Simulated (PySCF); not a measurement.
MoOF4, SMILES [O]=[Mo]([F])([F])([F])[F], multiplicity 1.

Coordinates come from a r2SCAN-D4/def2-SVP optimisation. The spin state was assumed, not searched. The geometry used is a trigonal bipyramid (C3v) with oxygen in an axial position, not the square pyramid (C4v) with apical oxygen that gas-phase MoOF4 adopts, so the values below belong to the trigonal-bipyramidal structure only. The def2 effective core potentials stand for the cores of Mo; spin–orbit coupling is left out.

These are CAM-B3LYP/def2-TZVP (PySCF) values and carry that method's errors.

Computed frontier levels, gap, dipole moment and polarisability:
```yaml
highest_occupied_level: -12.67 eV
lowest_empty_level: -3.27 eV
orbital_gap: 9.40 eV
dipole_moment: 0.238 e·Å
quadrupole, principal values (traceless, Buckingham form, about the centre of nuclear charge): -6.65, 3.32, 3.32 D·Å
mean_static_polarisability: 41.5 bohr³ (6.15 Å³)
polarisability_principal_values: 37.2, 37.2, 50.2 bohr³
```
